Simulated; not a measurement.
All-electron atom: the plutonium ion Pu8+ in [Hg] 5f3 6p3.

Method: scalar-relativistic Kohn-Sham, r2SCAN, spin-polarised, spherical densities, finite nucleus; open shells are filled with parallel spins first (spin-orbit coupling, left out, can overturn this in heavy ions); meta-GGA in the generalised Kohn-Sham scheme; Fermi nuclear charge, rms radius 5.8948 fm; computed with a radial shooting solver on a logarithmic mesh with Libxc functionals.

Energy parts (eV):
| part | energy |
|---|---|
| total | -803764.69 |
| kinetic | 952695.94 |
| electron-nucleus | -2031901.01 |
| Hartree | 288696.89 |
| exchange-correlation | -13256.51 |

Orbitals (lengths in bohr, moments of r in powers of bohr; r(max) is where P^2 peaks):
| orbital | occ. | eigenvalue (eV) | r(max) | <r> |
|---|---|---|---|---|
| 1s up | 1 | -122423.4 | 0.007815 | 0.01322 |
| 1s down | 1 | -122423.1 | 0.007815 | 0.01322 |
| 2s up | 1 | -23208.51 | 0.04671 | 0.05548 |
| 2s down | 1 | -23208.46 | 0.04671 | 0.05548 |
| 2p up | 3 | -19163.93 | 0.04015 | 0.05200 |
| 2p down | 3 | -19163.77 | 0.04015 | 0.05200 |
| 3s up | 1 | -5999.657 | 0.1323 | 0.1431 |
| 3s down | 1 | -5998.979 | 0.1323 | 0.1431 |
| 3p up | 3 | -4878.766 | 0.1356 | 0.1478 |
| 3p down | 3 | -4878.037 | 0.1356 | 0.1478 |
| 3d up | 5 | -3933.062 | 0.1111 | 0.1347 |
| 3d down | 5 | -3932.471 | 0.1111 | 0.1347 |
| 4s up | 1 | -1639.082 | 0.2944 | 0.3091 |
| 4s down | 1 | -1638.571 | 0.2944 | 0.3092 |
| 4p up | 3 | -1271.798 | 0.3153 | 0.3336 |
| 4p down | 3 | -1271.386 | 0.3154 | 0.3336 |
| 4d up | 5 | -910.5947 | 0.3183 | 0.3459 |
| 4d down | 5 | -910.1060 | 0.3184 | 0.3458 |
| 4f up | 7 | -532.6740 | 0.2760 | 0.3403 |
| 4f down | 7 | -531.9093 | 0.2761 | 0.3402 |
| 5s up | 1 | -453.6334 | 0.6095 | 0.6402 |
| 5s down | 1 | -451.2976 | 0.6087 | 0.6393 |
| 5p up | 3 | -338.8513 | 0.6763 | 0.7188 |
| 5p down | 3 | -336.0511 | 0.6755 | 0.7169 |
| 5d up | 5 | -218.6499 | 0.7586 | 0.8320 |
| 5d down | 5 | -215.1028 | 0.7570 | 0.8262 |
| 5f up | 3 | -106.3534 | 0.9390 | 1.111 |
| 5f down | 0 | -101.1231 | 0.9247 | 1.091 |
| 6s up | 1 | -152.3766 | 1.256 | 1.322 |
| 6s down | 1 | -145.3417 | 1.246 | 1.313 |
| 6p up | 3 | -119.2363 | 1.444 | 1.519 |
| 6p down | 0 | -111.8209 | 1.442 | 1.522 |
| 6d up | 0 | -82.9814 | 1.744 | 1.842 |
| 6d down | 0 | -76.1496 | 1.751 | 1.850 |
| 7s up | 0 | -70.3255 | 2.402 | 2.426 |
| 7s down | 0 | -64.4232 | 2.358 | 2.382 |

The highest occupied level is 5f up at -106.35 eV. The configuration is held as typed, so some empty levels lie below it. The density falls to 0.001 e/bohr^3 at r = 2.88 bohr. For comparison, the ionisation energy in NIST's Atomic Spectra Database is 124 eV (theoretical). In exact Kohn-Sham theory the highest level is minus the ionisation energy; the functional's error, spin-orbit coupling or QED terms that a run lacks, the filling of open shells and the uncertainty of a tabulated value can all part the two. The spin density at the nucleus is -110.36 e/bohr^3 (1s -10.42, 2s 4.17, 3s -8.85, 4s 26.90, 5s -45.36, 6s -76.80). Spin moment in Bohr magnetons: 6. The electron density at the nucleus is 8.023e+06 e/bohr^3 (large components only).

Time and hardware: the run behind this needed 0.32 s (wall time) on one thread (processor not recorded).
